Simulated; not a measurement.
Values are calculated unless marked as measured or tabulated.
Dipole-allowed excitations along the series with 86 electrons in [Rn]. Level of theory: scalar-relativistic Kohn-Sham, LDA (Slater exchange, VWN5 correlation), spin-polarised, spherical densities, finite nucleus; Fermi nuclear charge, rms radius of each element as measured or else 0.836 A^(1/3) + 0.57 fm (a radial shooting solver on a logarithmic mesh with Libxc functionals). Time-dependent linear response with the Hartree and adiabatic LDA kernel, continuum included through the Sternheimer equations, no spin-orbit coupling, so fine structure and intercombination lines are absent. Lines are the poles of the dipole polarisability below minus the highest occupied eigenvalue, found on a grid refined at the orbital gaps; the lowest seven at most are given, and weak or close lines can be missed. The first line takes the name of the lowest orbital gap if no other gap lies below it; otherwise a line is named after a gap within 0.6 % of it, if that gap stands alone.

| species | -e(HOMO) (eV) | lowest orbital gap (eV) | first line (eV) | f | strongest line (eV) | its f | static alpha (bohr^3) |
|---|---|---|---|---|---|---|---|
| Ra2+ | 28.873 | 6p-7s 16.221 | 16.323 (6p-7s) | 0.465 | 19.734 (unassigned) | 4.45 | 13.76 |
| Ac3+ | 41.470 | 6p-6d 20.388 | 21.107 (6p-7s) | 0.326 | 24.013 (unassigned) | 5.80 | 10.02 |
| Th4+ | 55.287 | 6p-6d 23.578 | 28.058 (unassigned) | 6.67 | the first | 6.67 | 7.681 |

Timing: 3 timed runs behind this needed 24 to 31 s of wall time each, on one thread (processor not recorded).
